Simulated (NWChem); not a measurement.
|  | SMILES | formula | geometry optimised at |
|---|---|---|---|
| A | F[Te]S | HTeSF | PBE-D3(BJ)/def2-SVP |
| B | [SeH][Se][SeH] | H2Se3 | PBE0/def2-SVP |
| C | C[Se]S | CH4SSe | PBE0/def2-SVP |
| D | [OH][Sr][Cl] | SrHOCl | PBE0/def2-SVP |

Question: Rank by lowest singlet excitation energy, lowest first, as NWChem gives it at Hartree-Fock/def2-SVP, TDHF; def2 core potentials past Kr. Flexible species stand in one conformer each, which need not be the lowest.

Answer: A (3.21 eV), B (4.42 eV), C (4.76 eV), D (6.24 eV)
